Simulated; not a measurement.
`C[S][Ti]([S]C)([S]C)[S]C`, charge 0, multiplicity 1.

**Question.** Give a relaxed structure at PBE0-D4/def2-TZVP (the Gaussian-basis code of the program). (Best estimate.)

**Answer.** The calculation gave: 
Cartesian coordinates in Å:
```
C 0.737 2.575 -1.880
S 1.399 0.916 -1.534
Ti 0.001 0.004 0.001
S -1.721 -1.077 -1.002
C -1.074 -1.665 -2.598
S -0.940 1.601 1.306
C 0.199 1.832 2.707
S 1.264 -1.423 1.227
C 0.136 -2.744 1.771
H 0.882 3.223 -1.018
H -0.323 2.526 -2.122
H 1.284 2.972 -2.736
H -0.139 -2.207 -2.460
H -0.908 -0.823 -3.267
H -1.819 -2.336 -3.025
H 1.216 1.999 2.355
H 0.180 0.956 3.353
H -0.139 2.707 3.262
H -0.753 -2.325 2.239
H -0.157 -3.358 0.921
H 0.673 -3.353 2.498
```
Point group S4.
This is one stationary point; other conformers may exist.

Wall-clock time of a run on this molecule (21 atoms): PBE0-D4/def2-TZVP relaxation, 25 s. It ran on one NVIDIA H100 GPU, with 4 threads of AMD EPYC 7R13. The host and GPU were shared, so the time is rough. The program was a development build.
